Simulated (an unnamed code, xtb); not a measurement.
# CH8Si2Sn: which of two structures lies lower

We compare I, `C[SiH2][Sn][SiH3]`, a singlet, with II, a singlet given by its coordinates. Both are isolated molecules in the gas phase, relaxed with r2SCAN-D4/def2-SVP; the shapes shown needn't be the lowest conformers.

I (Å):

```tsv
atom	x (Å)	y (Å)	z (Å)
C	0.7162	1.3086	0.8932
Si	-0.4422	-0.1872	0.8359
Si	2.1219	-1.1836	-1.5849
Sn	0.5058	-2.5336	0.0334
H	0.1579	2.2127	1.1855
H	1.5229	1.1565	1.6275
H	1.1811	1.4944	-0.0872
H	-1.1498	-0.3027	2.1550
H	-1.5228	0.0616	-0.1870
H	1.4533	-0.0476	-2.3033
H	2.8085	-2.0222	-2.6194
H	3.1992	-0.5793	-0.7262
```

II (Å):

```xyz
12

C     0.4796    0.8719    0.5199
Si   -0.8910   -0.3952    0.8281
Si   -0.5540   -2.4230   -0.2770
Sn   -2.9842   -0.6302   -0.7765
H     0.1724    1.8645    0.8857
H     0.6811    0.9561   -0.5588
H     1.4124    0.5915    1.0337
H    -1.0849   -0.6606    2.2884
H    -0.6587   -3.6995    0.4918
H     0.5180   -2.4984   -1.3135
H    -1.8677   -2.5012   -1.1360
H    -1.8362   -0.0340   -2.0085
```

Close contacts (Å): C1–Si2 1.89, Si2–Si3 2.33, Si2–Sn4 2.65, Si3–Sn4 3.06, C1–H5 1.10, C1–H6 1.10, C1–H7 1.10, Si2–H8 1.50, Si3–H9 1.49, Si3–H10 1.49, Si3–H11 1.57, Sn4–H11 2.21, Sn4–H12 1.79.

Question: Which of the two would you expect CCSD(T)/def2-SVP + ΔMP2/def2-TZVPP electronic energies to favour?

Answer: Structure I; the calculation gives E(II) − E(I) = +3.7 kcal/mol.

Level by level:

| level | geometry | E(II) − E(I) (kcal/mol) | departure from the last row (kcal/mol) | job, with rough time for the two |
| --- | --- | --- | --- | --- |
| r2SCAN-D4/def2-SVP | r2SCAN-D4/def2-SVP | +2.0 | −1.7 | optimisation, 59 s |
| HF/def2-SVP | r2SCAN-D4/def2-SVP | +12.6 | +8.8 | part of the CCSD(T) run |
| MP2/def2-SVP | r2SCAN-D4/def2-SVP | +5.4 | +1.7 | part of the CCSD(T) run |
| CCSD(T)/def2-SVP | r2SCAN-D4/def2-SVP | +6.0 | +2.3 | single point |
| CCSD(T)/def2-SVP + ΔMP2/def2-TZVPP | r2SCAN-D4/def2-SVP | +3.7 |  | single point, 27 s |

The levels shown agree on the order. The largest departure from CCSD(T)/def2-SVP + ΔMP2/def2-TZVPP is that of HF/def2-SVP, 8.8 kcal/mol. Levels run at GFN2-xTB geometries aren't shown. The last row adds to CCSD(T) the change of the MP2 difference between the two basis sets, here −2.3 kcal/mol.

With harmonic frequencies from r2SCAN-D4/def2-SVP (ideal gas, rigid rotor, one conformer each, 400 K, 1 atm): on the last row, ΔE + ΔZPE = +3.2 kcal/mol. A mode under 50 cm⁻¹ makes harmonic enthalpies and free energies unreliable, so none is given.

The correlated steps freeze 15 core orbitals; the filled d shell of Sn is correlated, in a basis made for valence electrons. Atoms past krypton carry core potentials in the def2 sets and no spin–orbit term is included. Codes used: unnamed code; the last row on 2 threads of Intel(R) Xeon(R) 6975P-C (Granite Rapids) on a shared host.
